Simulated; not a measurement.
**Nudged elastic band run: CH8FNOSi**

input.yaml

```yaml
crystal:
  periodic: [false, false, false]
  atoms:
    - { symbol: Si, position_ang: [-1.153736, -0.50971, 0.604777] }
    - { symbol: F, position_ang: [-0.818369, 0.828737, 1.479157] }
    - { symbol: H, position_ang: [-1.593822, -0.239931, -0.794306] }
    - { symbol: H, position_ang: [-2.45891, -0.888426, 1.263471] }
    - { symbol: O, position_ang: [-0.278582, -1.909051, 0.942082] }
    - { symbol: H, position_ang: [1.492575, -0.084882, 0.499553] }
    - { symbol: "N", position_ang: [0.831863, -0.026446, -0.274718] }
    - { symbol: C, position_ang: [0.930057, 1.2794, -0.949094] }
    - { symbol: H, position_ang: [-0.819731, -2.503694, 1.48211] }
    - { symbol: H, position_ang: [1.069508, -0.789917, -0.907643] }
    - { symbol: H, position_ang: [0.172388, 1.324172, -1.736345] }
    - { symbol: H, position_ang: [1.91644, 1.4612, -1.392352] }
    - { symbol: H, position_ang: [0.710519, 2.058449, -0.21689] }
magnetization:
  spin_polarized: true
basis:
  gaussian: { orbitals: "6-31G*" }
hamiltonian:
  xc: b3lyp
neb:
  order_check: false
  images: 9
  f_tol: 0.03
  max_iterations: 60
  final_atoms:
    - { symbol: Si, position_ang: [-1.15789903, -0.68174276, -0.02059334] }
    - { symbol: F, position_ang: [1.04630172, -0.4582562, 2.1273423] }
    - { symbol: H, position_ang: [-1.84898143, -1.23485582, -1.21135784] }
    - { symbol: H, position_ang: [-1.88691545, 0.50268634, 0.50166226] }
    - { symbol: O, position_ang: [-0.95081022, -1.9297287, 1.03397071] }
    - { symbol: H, position_ang: [1.02200254, -0.19754883, 1.17475494] }
    - { symbol: "N", position_ang: [0.4686288, -0.03545447, -0.37417525] }
    - { symbol: C, position_ang: [0.61117727, 1.32943202, -0.9169824] }
    - { symbol: H, position_ang: [-0.29522108, -1.685976, 1.72178588] }
    - { symbol: H, position_ang: [1.04181998, -0.69230324, -0.90382991] }
    - { symbol: H, position_ang: [0.26710274, 1.41828966, -1.95613348] }
    - { symbol: H, position_ang: [1.65824383, 1.64633202, -0.87328299] }
    - { symbol: H, position_ang: [0.02475033, 2.01902699, -0.30335889] }
  initial_path:
    images:
      - { positions_ang: [[-1.153736, -0.50971, 0.604777], [-0.818369, 0.828737, 1.479157], [-1.593822, -0.239931, -0.794306], [-2.45891, -0.888426, 1.263471], [-0.278582, -1.909051, 0.942082], [1.492575, -0.084882, 0.499553], [0.831863, -0.026446, -0.274718], [0.930057, 1.2794, -0.949094], [-0.819731, -2.503694, 1.48211], [1.069508, -0.789917, -0.907643], [0.172388, 1.324172, -1.736345], [1.91644, 1.4612, -1.392352], [0.710519, 2.058449, -0.21689]] }
      - { positions_ang: [[-1.13894583, -0.53689345, 0.55803517], [-0.61699784, 0.61235045, 1.55805906], [-1.60365148, -0.36743702, -0.82756945], [-2.33743821, -0.63372865, 1.21901809], [-0.43105282, -1.96666556, 0.91875148], [1.37904167, -0.05324246, 0.59467655], [0.82079792, -0.00444027, -0.29002767], [0.89994155, 1.29505678, -0.96428592], [-0.79368658, -2.48622136, 1.52294385], [1.11851559, -0.75437382, -0.8954139], [0.19793799, 1.31860116, -1.79052774], [1.89283924, 1.51576664, -1.34611382], [0.6128988, 2.06112857, -0.25774369]] }
      - { positions_ang: [[-1.12415567, -0.56407691, 0.51129334], [-0.41562669, 0.39596391, 1.63696113], [-1.61348097, -0.49494305, -0.8608329], [-2.21596643, -0.37903131, 1.17456517], [-0.58352363, -2.02428012, 0.89542096], [1.26550833, -0.02160291, 0.68980011], [0.80973284, 0.01756546, -0.30533735], [0.8698261, 1.31071355, -0.97947784], [-0.76764216, -2.46874872, 1.5637777], [1.16752319, -0.71883063, -0.8831848], [0.22348799, 1.31303031, -1.84471049], [1.86923849, 1.57033328, -1.29987563], [0.5152786, 2.06380813, -0.29859739]] }
      - { positions_ang: [[-1.1093655, -0.59126036, 0.4645515], [-0.21425553, 0.17957736, 1.71586319], [-1.62331045, -0.62244907, -0.89409636], [-2.09449464, -0.12433396, 1.13011226], [-0.73599445, -2.08189468, 0.87209044], [1.151975, 0.01003663, 0.78492366], [0.79866776, 0.0395712, -0.32064702], [0.83971066, 1.32637033, -0.99466976], [-0.74159774, -2.45127608, 1.60461155], [1.21653078, -0.68328745, -0.87095571], [0.24903798, 1.30745947, -1.89889323], [1.84563773, 1.62489992, -1.25363745], [0.4176584, 2.0664877, -0.33945108]] }
      - { positions_ang: [[-1.09457534, -0.61844382, 0.41780967], [-0.01288437, -0.03680919, 1.79476526], [-1.63313993, -0.74995509, -0.92735981], [-1.97302286, 0.13036338, 1.08565934], [-0.88846527, -2.13950924, 0.84875991], [1.03844166, 0.04167618, 0.88004722], [0.78760268, 0.06157693, -0.3359567], [0.80959521, 1.34202711, -1.00986168], [-0.71555331, -2.43380344, 1.6454454], [1.26553837, -0.64774427, -0.85872661], [0.27458797, 1.30188863, -1.95307598], [1.82203698, 1.67946656, -1.20739926], [0.3200382, 2.06916727, -0.38030478]] }
      - { positions_ang: [[-1.07978517, -0.64562727, 0.37106784], [0.18848679, -0.25319573, 1.87366732], [-1.64296941, -0.87746112, -0.96062326], [-1.85155107, 0.38506073, 1.04120643], [-1.04093608, -2.1971238, 0.82542939], [0.92490833, 0.07331572, 0.97517077], [0.77653761, 0.08358266, -0.35126637], [0.77947976, 1.35768388, -1.0250536], [-0.68950889, -2.4163308, 1.68627925], [1.31454597, -0.61220109, -0.84649751], [0.30013797, 1.29631778, -2.00725872], [1.79843622, 1.7340332, -1.16116108], [0.222418, 2.07184683, -0.42115847]] }
      - { positions_ang: [[-1.09540794, -0.65285037, 0.2927356], [0.36004977, -0.29420783, 1.92440232], [-1.68417182, -0.94894006, -1.01077018], [-1.85862395, 0.40858585, 0.93329759], [-1.02291091, -2.14364478, 0.86713766], [0.94432717, 0.01914281, 1.01508761], [0.71495584, 0.05977523, -0.35584815], [0.74581926, 1.35203351, -1.00343936], [-0.61065133, -2.27025984, 1.69338058], [1.26000077, -0.62822152, -0.85796399], [0.29353092, 1.32071216, -1.99703367], [1.77039775, 1.71649296, -1.10358546], [0.18288447, 2.06128286, -0.39759855]] }
      - { positions_ang: [[-1.11103071, -0.66007347, 0.21440337], [0.53161276, -0.33521992, 1.97513731], [-1.72537422, -1.020419, -1.06091709], [-1.86569682, 0.43211097, 0.82538876], [-1.00488574, -2.09016576, 0.90884592], [0.96374601, -0.0350301, 1.05500444], [0.65337408, 0.03596781, -0.36042992], [0.71215877, 1.34638314, -0.98182512], [-0.53179377, -2.12418888, 1.7004819], [1.20545557, -0.64424195, -0.86943047], [0.28692387, 1.34510654, -1.98680862], [1.74235927, 1.69895273, -1.04600984], [0.14335093, 2.05071889, -0.37403864]] }
      - { positions_ang: [[-1.12665348, -0.66729656, 0.13607113], [0.70317575, -0.37623201, 2.02587231], [-1.76657663, -1.09189794, -1.11106401], [-1.8727697, 0.4556361, 0.71747993], [-0.98686056, -2.03668674, 0.95055418], [0.98316485, -0.08920301, 1.09492127], [0.59179232, 0.01216038, -0.3650117], [0.67849827, 1.34073276, -0.96021088], [-0.45293621, -1.97811792, 1.70758323], [1.15091037, -0.66026238, -0.88089695], [0.28031683, 1.36950091, -1.97658357], [1.71432079, 1.68141249, -0.98843422], [0.1038174, 2.04015492, -0.35047872]] }
      - { positions_ang: [[-1.14227626, -0.67451966, 0.0577389], [0.87473873, -0.4172441, 2.0766073], [-1.80777903, -1.16337688, -1.16121092], [-1.87984257, 0.47916122, 0.6095711], [-0.96883539, -1.98320772, 0.99226245], [1.00258369, -0.14337592, 1.13483811], [0.53021056, -0.01164704, -0.36959347], [0.64483777, 1.33508239, -0.93859664], [-0.37407864, -1.83204696, 1.71468455], [1.09636517, -0.67628281, -0.89236343], [0.27370978, 1.39389529, -1.96635853], [1.68628231, 1.66387225, -0.93085861], [0.06428386, 2.02959096, -0.32691881]] }
      - { positions_ang: [[-1.15789903, -0.68174276, -0.02059334], [1.04630172, -0.4582562, 2.1273423], [-1.84898143, -1.23485582, -1.21135784], [-1.88691545, 0.50268634, 0.50166226], [-0.95081022, -1.9297287, 1.03397071], [1.02200254, -0.19754883, 1.17475494], [0.4686288, -0.03545447, -0.37417525], [0.61117727, 1.32943202, -0.9169824], [-0.29522108, -1.685976, 1.72178588], [1.04181998, -0.69230324, -0.90382991], [0.26710274, 1.41828966, -1.95613348], [1.65824383, 1.64633202, -0.87328299], [0.02475033, 2.01902699, -0.30335889]] }
```

Run as:

```bash
$ dft run input.yaml --threads 4 --pin off --max-ram 5120MiB --backend cpu --events-out ev --progress --plain --runs-dir out
```

Output, in part (warnings, iteration lines, the closing report on the highest movable image, with atoms numbered from 0):

```
NEB end point (image 0): max|allowed force component| = 1.704e-2 eV/Å (the criterion of neb.relax_end_points is 1.000e-2)
NEB end point (image 10): max|allowed force component| = 2.235e-2 eV/Å (the criterion of neb.relax_end_points is 1.000e-2)
NEB iter   1: max|band force component| = 1.150e1 eV/Å  barrier→ = 2.9088 eV  barrier← = 2.0350 eV  Δτ_max = 0.1984 Å  (302 SCF iters)
NEB iter   2: max|band force component| = 2.783e0 eV/Å  barrier→ = 1.6088 eV  barrier← = 0.7351 eV  Δτ_max = 0.1981 Å  (258 SCF iters)
NEB iter   3: max|band force component| = 6.370e0 eV/Å  barrier→ = 1.5050 eV  barrier← = 0.6313 eV  Δτ_max = 0.1008 Å  (263 SCF iters)
NEB iter   4: max|band force component| = 1.079e0 eV/Å  barrier→ = 1.4753 eV  barrier← = 0.6016 eV  Δτ_max = 0.1106 Å  (249 SCF iters)
NEB iter   5: max|band force component| = 9.039e-1 eV/Å  barrier→ = 1.4617 eV  barrier← = 0.5880 eV  Δτ_max = 0.2000 Å  (243 SCF iters)
NEB iter   6: max|band force component| = 1.326e0 eV/Å  barrier→ = 1.2633 eV  barrier← = 0.3896 eV  Δτ_max = 0.0999 Å  (258 SCF iters)
NEB iter   7: max|band force component| = 1.232e0 eV/Å  barrier→ = 1.2794 eV  barrier← = 0.4057 eV  Δτ_max = 0.1007 Å  (243 SCF iters)
NEB iter   8: max|band force component| = 9.338e-1 eV/Å  barrier→ = 1.2972 eV  barrier← = 0.4235 eV  Δτ_max = 0.0991 Å  (243 SCF iters)
NEB iter   9: max|band force component| = 3.400e-1 eV/Å  barrier→ = 1.3413 eV  barrier← = 0.4676 eV  CI = image 7  Δτ_max = 0.1962 Å  (241 SCF iters)
NEB iter  10: max|band force component| = 7.348e-1 eV/Å  barrier→ = 1.3497 eV  barrier← = 0.4760 eV  CI = image 7  Δτ_max = 0.0712 Å  (246 SCF iters)
NEB iter  11: max|band force component| = 2.497e-1 eV/Å  barrier→ = 1.3219 eV  barrier← = 0.4482 eV  CI = image 7  Δτ_max = 0.1025 Å  (239 SCF iters)
NEB iter  12: max|band force component| = 3.942e-1 eV/Å  barrier→ = 1.3132 eV  barrier← = 0.4395 eV  CI = image 7  Δτ_max = 0.0502 Å  (240 SCF iters)
NEB iter  13: max|band force component| = 1.820e-1 eV/Å  barrier→ = 1.3033 eV  barrier← = 0.4296 eV  CI = image 7  Δτ_max = 0.1005 Å  (239 SCF iters)
NEB iter  14: max|band force component| = 1.743e-1 eV/Å  barrier→ = 1.2877 eV  barrier← = 0.4140 eV  CI = image 7  Δτ_max = 0.0900 Å  (239 SCF iters)
NEB iter  15: max|band force component| = 1.109e-1 eV/Å  barrier→ = 1.2829 eV  barrier← = 0.4092 eV  CI = image 7  Δτ_max = 0.0883 Å  (243 SCF iters)
NEB iter  16: max|band force component| = 8.286e-2 eV/Å  barrier→ = 1.2804 eV  barrier← = 0.4067 eV  CI = image 7  Δτ_max = 0.1005 Å  (237 SCF iters)
NEB iter  17: max|band force component| = 1.346e-1 eV/Å  barrier→ = 1.2795 eV  barrier← = 0.4058 eV  CI = image 7  Δτ_max = 0.0507 Å  (244 SCF iters)
NEB iter  18: max|band force component| = 1.201e-1 eV/Å  barrier→ = 1.2792 eV  barrier← = 0.4055 eV  CI = image 7  Δτ_max = 0.0505 Å  (233 SCF iters)
NEB iter  19: max|band force component| = 1.133e-1 eV/Å  barrier→ = 1.2791 eV  barrier← = 0.4054 eV  CI = image 7  Δτ_max = 0.0502 Å  (233 SCF iters)
NEB iter  20: max|band force component| = 1.041e-1 eV/Å  barrier→ = 1.2791 eV  barrier← = 0.4054 eV  CI = image 7  Δτ_max = 0.0501 Å  (233 SCF iters)
NEB iter  21: max|band force component| = 1.159e-1 eV/Å  barrier→ = 1.2790 eV  barrier← = 0.4053 eV  CI = image 7  Δτ_max = 0.0251 Å  (225 SCF iters)
NEB iter  22: max|band force component| = 1.157e-1 eV/Å  barrier→ = 1.2790 eV  barrier← = 0.4053 eV  CI = image 7  Δτ_max = 0.0250 Å  (226 SCF iters)
NEB iter  23: max|band force component| = 8.845e-2 eV/Å  barrier→ = 1.2790 eV  barrier← = 0.4053 eV  CI = image 7  Δτ_max = 0.0251 Å  (222 SCF iters)
NEB iter  24: max|band force component| = 1.102e-1 eV/Å  barrier→ = 1.2790 eV  barrier← = 0.4053 eV  CI = image 7  Δτ_max = 0.0250 Å  (228 SCF iters)
NEB iter  25: max|band force component| = 1.269e-1 eV/Å  barrier→ = 1.2790 eV  barrier← = 0.4053 eV  CI = image 7  Δτ_max = 0.0501 Å  (224 SCF iters)
NEB iter  26: max|band force component| = 1.491e-1 eV/Å  barrier→ = 1.2790 eV  barrier← = 0.4053 eV  CI = image 7  Δτ_max = 0.0501 Å  (220 SCF iters)
NEB iter  27: max|band force component| = 1.704e-1 eV/Å  barrier→ = 1.2790 eV  barrier← = 0.4053 eV  CI = image 7  Δτ_max = 0.0501 Å  (225 SCF iters)
NEB iter  28: max|band force component| = 2.141e-1 eV/Å  barrier→ = 1.2790 eV  barrier← = 0.4053 eV  CI = image 7  Δτ_max = 0.0503 Å  (223 SCF iters)
NEB iter  29: max|band force component| = 1.973e-1 eV/Å  barrier→ = 1.2790 eV  barrier← = 0.4053 eV  CI = image 7  Δτ_max = 0.1005 Å  (220 SCF iters)
NEB iter  30: max|band force component| = 1.958e-1 eV/Å  barrier→ = 1.2790 eV  barrier← = 0.4053 eV  CI = image 7  Δτ_max = 0.1994 Å  (220 SCF iters)
NEB iter  31: max|band force component| = 4.670e-1 eV/Å  barrier→ = 1.2790 eV  barrier← = 0.4053 eV  CI = image 7  Δτ_max = 0.1014 Å  (226 SCF iters)
NEB iter  32: max|band force component| = 4.645e-1 eV/Å  barrier→ = 1.2790 eV  barrier← = 0.4053 eV  CI = image 7  Δτ_max = 0.0998 Å  (219 SCF iters)
NEB iter  33: max|band force component| = 1.717e-1 eV/Å  barrier→ = 1.2790 eV  barrier← = 0.4053 eV  CI = image 7  Δτ_max = 0.1996 Å  (214 SCF iters)
NEB iter  34: max|band force component| = 2.208e-1 eV/Å  barrier→ = 1.2790 eV  barrier← = 0.4053 eV  CI = image 7  Δτ_max = 0.1005 Å  (222 SCF iters)
NEB iter  35: max|band force component| = 2.365e-1 eV/Å  barrier→ = 1.2790 eV  barrier← = 0.4053 eV  CI = image 7  Δτ_max = 0.0500 Å  (218 SCF iters)
NEB iter  36: max|band force component| = 1.225e-1 eV/Å  barrier→ = 1.2790 eV  barrier← = 0.4053 eV  CI = image 7  Δτ_max = 0.0502 Å  (225 SCF iters)
NEB iter  37: max|band force component| = 9.821e-2 eV/Å  barrier→ = 1.2790 eV  barrier← = 0.4053 eV  CI = image 7  Δτ_max = 0.0500 Å  (220 SCF iters)
NEB iter  38: max|band force component| = 1.401e-1 eV/Å  barrier→ = 1.2790 eV  barrier← = 0.4053 eV  CI = image 7  Δτ_max = 0.0250 Å  (220 SCF iters)
NEB iter  39: max|band force component| = 1.328e-1 eV/Å  barrier→ = 1.2790 eV  barrier← = 0.4053 eV  CI = image 7  Δτ_max = 0.0250 Å  (219 SCF iters)
NEB iter  40: max|band force component| = 8.870e-2 eV/Å  barrier→ = 1.2790 eV  barrier← = 0.4053 eV  CI = image 7  Δτ_max = 0.0502 Å  (222 SCF iters)
NEB iter  41: max|band force component| = 8.949e-2 eV/Å  barrier→ = 1.2790 eV  barrier← = 0.4053 eV  CI = image 7  Δτ_max = 0.0500 Å  (224 SCF iters)
NEB iter  42: max|band force component| = 1.103e-1 eV/Å  barrier→ = 1.2790 eV  barrier← = 0.4053 eV  CI = image 7  Δτ_max = 0.0251 Å  (218 SCF iters)
NEB iter  43: max|band force component| = 1.107e-1 eV/Å  barrier→ = 1.2790 eV  barrier← = 0.4053 eV  CI = image 7  Δτ_max = 0.0125 Å  (216 SCF iters)
NEB iter  44: max|band force component| = 5.573e-2 eV/Å  barrier→ = 1.2790 eV  barrier← = 0.4053 eV  CI = image 7  Δτ_max = 0.0250 Å  (206 SCF iters)
NEB iter  45: max|band force component| = 4.140e-2 eV/Å  barrier→ = 1.2790 eV  barrier← = 0.4053 eV  CI = image 7  Δτ_max = 0.0251 Å  (220 SCF iters)
NEB iter  46: max|band force component| = 5.873e-2 eV/Å  barrier→ = 1.2790 eV  barrier← = 0.4053 eV  CI = image 7  Δτ_max = 0.0125 Å  (217 SCF iters)
NEB iter  47: max|band force component| = 2.183e-2 eV/Å  barrier→ = 1.2790 eV  barrier← = 0.4053 eV  CI = image 7  Δτ_max = 0.0000 Å  (459 SCF iters)
Total energy: -15300.18222150 eV, -562.2713258041 hartree
Atom 0 at    -1.061724    -0.674718     0.187329 Å, force     0.000001    -0.000011     0.000010 eV/Å
Atom 1 at     0.352432    -0.290276     1.984225 Å, force    -0.000017    -0.000014    -0.000003 eV/Å
Atom 2 at    -1.667520    -1.010639    -1.134424 Å, force     0.000024    -0.000004    -0.000009 eV/Å
Atom 3 at    -1.817579     0.468323     0.739690 Å, force     0.000019     0.000010     0.000015 eV/Å
Atom 4 at    -0.921975    -2.134612     0.934500 Å, force     0.000006     0.000005    -0.000008 eV/Å
Atom 5 at     0.902463    -0.069153     0.795314 Å, force     0.000003     0.000008    -0.000027 eV/Å
Atom 6 at     0.625228    -0.023357    -0.311697 Å, force    -0.000032     0.000021    -0.000004 eV/Å
Atom 7 at     0.697981     1.329600    -0.907598 Å, force    -0.000002    -0.000011     0.000008 eV/Å
Atom 8 at    -0.387563    -1.911255     1.730179 Å, force    -0.000003     0.000005     0.000009 eV/Å
Atom 9 at     1.134749    -0.705314    -0.875270 Å, force    -0.000002    -0.000011     0.000010 eV/Å
Atom 10 at     0.158957     1.366660    -1.859170 Å, force     0.000000     0.000002    -0.000000 eV/Å
Atom 11 at     1.740152     1.616483    -1.072125 Å, force     0.000002    -0.000001    -0.000003 eV/Å
Atom 12 at     0.244598     2.038158    -0.211151 Å, force     0.000001     0.000001     0.000001 eV/Å
Dipole moment:     0.427379     0.475676    -0.771367 e Å
```

It converged. The profile has 2 maxima (images 3, 7) with wells between them (image 5): this band takes more than one step, which may be the mechanism or a detour left from its start path. A vibrational analysis at the climbing image gives one clearly imaginary mode, 331i cm⁻¹: a first-order saddle point. The orbitals were unrestricted but ended closed-shell.

Final band (atoms are numbered from 1 in the order of the input):

```csv
image,path coordinate (Å),energy (eV),Si1–F2 (Å),H6–N7 (Å),F2–H6 (Å)
0,0.00,0.00,1.63,1.02,2.67
1,1.85,0.09,1.62,1.02,2.39
2,3.71,0.20,1.62,1.02,2.37
3,5.56,0.23,1.62,1.02,2.63
4,7.41,0.12,1.62,1.02,2.82
5,9.27,0.05,1.63,1.02,2.70
6,11.12,0.42,1.68,1.02,2.04
7,12.97,1.28,2.32,1.14,1.33
8,13.39,1.04,2.63,1.45,1.04
9,13.82,0.89,2.96,1.63,0.99
10,14.24,0.87,3.09,1.65,0.99
```

Run time: 23 min on 4 threads of Arm Neoverse N1, with other jobs on the host, peak memory 0.3 GiB.
